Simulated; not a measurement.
C2H6BrGaS, SMILES `C[CH2][Ga]([SH])[Br]`. Total charge 0; spin multiplicity 1.

Z-matrix (Å, degrees):
```
C
C 1 1.523
H 1 1.094 2 111.2
H 1 1.093 2 111.8 3 119.9
H 1 1.093 2 111.8 3 -119.9
Ga 2 1.961 1 114.0 3 180.0
H 2 1.094 1 111.6 3 -59.1
H 2 1.094 1 111.6 3 59.1
Br 6 2.302 2 121.3 1 179.8
S 6 2.198 2 123.5 1 -0.1
H 10 1.343 6 93.4 2 -180.0
```

(1) List the harmonic frequencies (cm⁻¹, unscaled) at PBE0-D4/def2-TZVP. (Estimate.)

(2) Is this a minimum?

(3) Give the ideal-gas thermochemistry at 298.15 K and 1 bar (rigid rotor, harmonic oscillator; point group Cs, symmetry number 1).

(4) Rotational constants (cm⁻¹)?

## Answers

(1) The calculation gave: 34, 71, 104, 114, 222, 235, 293, 305, 404, 566, 642, 682, 948, 973, 1050, 1224, 1251, 1412, 1443, 1491, 1498, 2718, 3044, 3057, 3096, 3110, 3124.

(2) Yes, all 27 modes are real.

(3) Zero-point energy 198.1 kJ/mol; H(298) − E = 223.4 kJ/mol; entropy 406.6 J/(mol·K), of which translation 175.6, rotation 124.2, vibration 106.7; G(298) − E = 102.2 kJ/mol. Modes under 100 cm⁻¹ are hindered rotations or soft bends, so the harmonic entropy is rough.

(4) 0.0793, 0.03223, 0.02311.

Wall-clock times of runs on this molecule (11 atoms): PBE0-D4/def2-TZVP relaxation, 1.7 min; PBE0-D4/def2-TZVP vibrational analysis, 6.1 min. They ran on 4 threads of Arm Neoverse V1. The hosts were shared, so the times are rough. The program was a development build.
